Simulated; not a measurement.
Reactions of C₂H₅BO₃, SMILES `CBOC(=O)O`.

Calculated with an electronic-structure code (gas phase, PBE0-D4/def2-TZVP geometries, no zero-point term in ΔE). CBS: MP2 limit from def2 TZ/QZ plus the TZ coupled-cluster correction, frozen cores. This one scheme is used for every species. Functionals use def2-TZVPP. Scalar relativity is left out up to krypton. Each species was taken in one conformer, which may not be the lowest.

| reaction | PBE0-D4 (kcal/mol) | CCSD(T)/CBS(def2) (kcal/mol) |
| --- | --- | --- |
| `CBOC(=O)O` + `O[SiH2][SiH3]` → `CBO[SiH2][SiH3]` + `O=C(O)O` | -6.5 | -5.8 |
| `CBOC(=O)O` + `NBN` → `CBNBN` + `O=C(O)O` | -3.1 | -2.3 |
| `CBOC(=O)O` + H₂ → `BC` + `O=C(O)O` | 23.0 | 24.2 |
| `CBOC(=O)O` + CH₃OH → `COC(=O)O` + `CBO` | -10.6 | -10.4 |
| `CBOC(=O)O` + CH₃OH → `CBOC` + `O=C(O)O` | -9.3 | -8.4 |
| `CBOC(=O)O` → `CBO` + `O=C=O` | -6.0 | -9.0 |
| `CBOC(=O)O` + `[ZnH2]` → `C[BH][ZnH]` + `O=C(O)O` | 33.6 | 34.6 |

Largest T1 diagnostic: 0.018, for `O=C=O`.

Wall-clock times of runs on species here: PBE0-D4/def2-TZVP vibrational analysis (14 runs), 0.15 s to 4.1 min each. They ran on 2 to 4 threads of various AMD EPYC and Arm Neoverse processors (where recorded). Some shared hosts; development build.
